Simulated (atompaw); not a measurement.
**LDA (PW92) PAW (atompaw) dataset for lawrencium, scalar-relativistic all-electron reference.**

```json
{
  "Element": "Lr (Z = 103)",
  "Generator": "atompaw 4.2.0.5",
  "Type": "PAW",
  "Functional": "LDA (PW92)",
  "Relativity": "scalar-relativistic",
  "Frozen core": "[Xe] 4f14 5d10 6s2",
  "Valence charge": "23",
  "Reference configuration": "5f14 6p6 6d0 7s1.5 7p0 (charge +1.5)",
  "Partial waves": "7s (bound): rc 3.00 bohr; 7s channel at -0.7 Ry: rc 2.45 bohr; 6p (bound): rc 2.45 bohr; 7p (bound, empty): rc 3.00 bohr; 6d (bound, empty): rc 3.00 bohr; 6d channel at 0.25 Ry: rc 3.00 bohr; 5f (bound): rc 1.05 bohr; 5f channel at -1.35 Ry: rc 1.05 bohr",
  "Local potential": "troulliermartins scheme with l = 4 at 0.5 Ry, radius 2.85 bohr",
  "Core correction": "smooth core density matched at 2.85 bohr",
  "Augmentation charge": "sinc compensation charge, radius 2.35 bohr; PAW radius 3.00 bohr; waves and projectors: custom rrkj vanderbiltortho"
}
```

All-electron outer shells of the reference configuration (LDA (PW92), scalar-relativistic, ld1.x):

| shell | level (eV) | outermost node (bohr) | outermost maximum (bohr) |
| --- | --- | --- | --- |
| 5d | -170.21 | 0.36 | 0.64 |
| 6s | -83.63 | 0.62 | 1.07 |
| 6p | -42.20 | 0.72 | 1.32 |
| 5f | -24.09 | 0.35 | 0.76 |
| 7s | -15.16 | 1.39 | 2.69 |
| 6d | -12.02 | 0.86 | 1.97 |
| 7p | -8.85 | 1.81 | 3.68 |

Results:

```json
{
 "Cutoffs needed": "200 Ry and 300 Ry (the cutoffs (Ry, on a coarse ladder) from which the occupation-weighted sum of valence levels, in a spherical-Bessel basis at the reference potential, stays within 10 and 1 mRy of its value at 400 Ry)",
 "Ghost test": "ghost state, extra bound levels that the all-electron valence spectrum of the same l lacks: s at -27.6 eV; a true bound ghost makes a file unfit for plane-wave use (spherical-Bessel basis up to 400 Ry, 20 bohr box)",
 "Lowest eigenvalue of the overlap operator": "0.02 (s channel)",
 "Overlap eigenvalues printed by atompaw (projector basis)": "0.0229, 0.0288, 0.643, 1.49, 8.72, 708, 730, 9.48e+03",
 "Share of each valence orbital outside the PAW sphere": "7s 47 %, 6p 1 %, 7p 81 %, 6d 26 %, 5f 0 %"
}
```

Generation and tests took about 30 s on one core of a shared server CPU.
